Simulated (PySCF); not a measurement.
**Electronic absorption of C6H9NO**

Compound: C6H9NO.
SMILES with atom numbers: `[CH2:1]=[CH:2]/[N:3]=[CH:4]\[CH2:5][C:6]([CH3:7])=[O:8]` (hydrogens: H9, H10 on C1; H11 on C2; H12 on C4; H13, H14 on C5; H15, H16, H17 on C7)

Geometry (GFN2-xTB, Å), atoms numbered from 1 in this order:
```xyz
17
C6H9NO angstrom
C     -1.9556    1.1833   -0.7366
C     -2.2605   -0.0627   -0.3888
N     -1.6980   -0.7825    0.6328
C     -0.5263   -1.2091    0.7431
C      0.5850   -1.1100   -0.2718
C      1.7958   -0.4886    0.4010
C      1.8563    1.0122    0.3189
O      2.6081   -1.1531    0.9903
H     -2.5470    1.7197   -1.4557
H     -1.1476    1.7221   -0.2724
H     -3.1163   -0.5675   -0.8223
H     -0.2779   -1.7405    1.6561
H      0.2525   -0.5265   -1.1303
H      0.8441   -2.1270   -0.5759
H      0.9827    1.4289    0.8176
H      1.8414    1.3338   -0.7203
H      2.7564    1.3797    0.8043
```

Method: PySCF 2.14.0, density-fitted response routines, TDDFT PBE0/def2-SVPD, vertical, gas phase, core orbitals frozen in the response.

```tsv
state	E (eV)	E (kJ/mol)	λ (nm)	f	|μ| (D)	main configurations (H = HOMO, L = LUMO)
S1	4.10	395	302.6	0.042	1.65	H→L (81%)
S2	4.41	426	280.9	0.0045	0.52	H-1→L (66%), H-1→L+1 (15%), H→L+1 (8%)
S3	5.32	514	232.9	0.018	0.93	H→L+1 (78%), H-1→L (10%)
S4	5.96	575	208.0	0.067	1.72	H-1→L+1 (58%), H→L+2 (23%), H-1→L (11%)
S5	6.14	593	201.8	0.048	1.43	H→L+2 (41%), H-2→L (27%), H-1→L+1 (14%)
S6	6.32	610	196.1	0.013	0.73	H→L+3 (92%)
S7	6.38	616	194.3	0.151	2.50	H-2→L (62%), H→L+2 (19%)
S8	6.99	674	177.4	0.023	0.93	H→L+4 (87%)
```

Triplets (Tamm–Dancoff): T1 3.34 eV, H→L (80%), H→L+1 (12%); T2 3.78 eV, H-1→L (66%), H-1→L+1 (20%), H→L+1 (10%); T3 4.40 eV, H→L+2 (64%), H-2→L (14%).

The lowest singlet lies at 4.10 eV (303 nm, ultraviolet) and is of moderate strength; its leading configuration is HOMO→LUMO (81%). The strongest level in the table is S7 at 6.38 eV (194 nm, f = 0.151). Löwdin shares by element: HOMO carbon 49% or more, nitrogen 32% (atoms not listed hold the other 19%); LUMO carbon 36% or more, oxygen 16%, nitrogen 16% (atoms not listed hold the other 32%). Weighted by f, the mean energy of these states is 5.97 eV. Orbital energies (eV): HOMO-3 -9.81, HOMO-2 -8.73, HOMO-1 -7.65, HOMO -6.74, LUMO -1.29, LUMO+1 -0.30, LUMO+2 0.38. The oscillator strengths of these states sum to 0.365; summed over the whole spectrum of an exact calculation they would give the number of electrons, 60 (Thomas–Reiche–Kuhn). Only the lowest 8 singlets were computed, as vertical energies without vibronic structure.

Time: 76 s. Hardware: one thread of an Arm Neoverse N1, on a shared host.

One conformer stands for the species.
